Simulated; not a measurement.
Species: the helium ion He+. Configuration: 2s1 (not the ground configuration).

Calculated with a radial shooting solver on a logarithmic mesh with Libxc functionals: scalar-relativistic Kohn-Sham, PBEsol, spin-polarised, spherical densities, point nucleus; open shells are filled with parallel spins first.

Energy parts (hartree):
| part | energy |
|---|---|
| total | -0.51230 |
| kinetic | 0.50738 |
| electron-nucleus | -1.00747 |
| Hartree | 0.15403 |
| exchange-correlation | -0.16623 |

Orbitals (lengths in bohr, moments of r in powers of bohr):
| orbital | occ. | eigenvalue (hartree) | <r^4> |
|---|---|---|---|
| 2s up | 1 | -0.40634 | 161.4 |

The highest occupied level is 2s up at -11.057 eV. Summed over all electrons, <r^2> = 9.963 bohr^2, which gives a Langevin (diamagnetic) susceptibility term of -7.89 x 10^-6 cm^3/mol.

Cost: the run behind this needed 0.04 s of wall time on one thread (processor not recorded).
